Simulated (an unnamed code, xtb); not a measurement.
## Relative energy of two conformers of C2H2F4O

Structure X is `OC(F)(F)C(F)F`, a singlet and structure Y is `OC(F)(F)C(F)F`, a singlet. Both are isolated molecules in the gas phase, relaxed with PBE0-D4/def2-SVP.

X (Å):

```json
{"atom": "C", "x (Å)": "-1.1290", "y (Å)": "-1.4102", "z (Å)": "0.0383"}
{"atom": "C", "x (Å)": "-0.3896", "y (Å)": "-2.3809", "z (Å)": "-0.8832"}
{"atom": "F", "x (Å)": "-0.9958", "y (Å)": "-0.1617", "z (Å)": "-0.4632"}
{"atom": "F", "x (Å)": "-0.5501", "y (Å)": "-1.3889", "z (Å)": "1.2537"}
{"atom": "F", "x (Å)": "-0.4329", "y (Å)": "-3.6117", "z (Å)": "-0.3565"}
{"atom": "F", "x (Å)": "0.8890", "y (Å)": "-1.9946", "z (Å)": "-0.9857"}
{"atom": "O", "x (Å)": "-2.4197", "y (Å)": "-1.7741", "z (Å)": "0.1121"}
{"atom": "H", "x (Å)": "-2.8718", "y (Å)": "-1.1952", "z (Å)": "0.7413"}
{"atom": "H", "x (Å)": "-0.8580", "y (Å)": "-2.3874", "z (Å)": "-1.8824"}
```

Y (Å):

```tsv
atom	x (Å)	y (Å)	z (Å)
C	-0.2650	-0.1121	0.6848
C	0.7880	0.2061	1.7463
F	0.3433	-0.7593	-0.3355
F	-1.1418	-0.9987	1.2098
F	1.7058	1.0332	1.2295
F	0.2005	0.8001	2.7929
O	-0.8766	1.0030	0.2698
H	-1.5324	0.7680	-0.4010
H	1.2743	-0.7288	2.0752
```

Question: Estimate E(Y) − E(X) at the level CCSD(T)/def2-SVP + ΔMP2/def2-TZVPP.

Answer: CCSD(T)/def2-SVP + ΔMP2/def2-TZVPP gives E(Y) − E(X) = +0.66 kJ/mol, slightly favouring structure X, which is too small a margin to settle the true order.

How the difference moves with the method:

| level | geometry | E(Y) − E(X) (kJ/mol) | departure from the last row (kJ/mol) | job, with rough time for the two |
| --- | --- | --- | --- | --- |
| PBE0-D4/def2-SVP | PBE0-D4/def2-SVP | +0.44 | −0.22 | optimisation, 54 s |
| HF/def2-SVP | PBE0-D4/def2-SVP | +1.05 | +0.38 | part of the CCSD(T) run |
| MP2/def2-SVP | PBE0-D4/def2-SVP | +0.52 | −0.14 | part of the CCSD(T) run |
| CCSD(T)/def2-SVP | PBE0-D4/def2-SVP | +0.61 | −0.06 | single point |
| CCSD(T)/def2-SVP + ΔMP2/def2-TZVPP | PBE0-D4/def2-SVP | +0.66 |  | single point, 98 s |

The largest departure from CCSD(T)/def2-SVP + ΔMP2/def2-TZVPP is that of HF/def2-SVP, 0.38 kJ/mol. Levels run at GFN2-xTB geometries aren't shown. The last row adds to CCSD(T) the change of the MP2 difference between the two basis sets, here +0.06 kJ/mol.

With harmonic frequencies from PBE0-D4/def2-SVP (ideal gas, rigid rotor, one conformer each, 298.15 K, 1 atm): the zero-point term adds −0.16 kJ/mol; ΔH is +0.56 and ΔG +0.51 kJ/mol.

The correlated steps freeze 7 core orbitals. Mirror images aren't counted in ΔG. Codes used: unnamed code; the last row on 2 threads of Arm Neoverse N1 on a shared host.

Timing: 14 timed runs behind this (inputs of 9 atoms), on 2 threads of Arm Neoverse N1. The machines were shared, so the times are rough. The unnamed code was a development build.
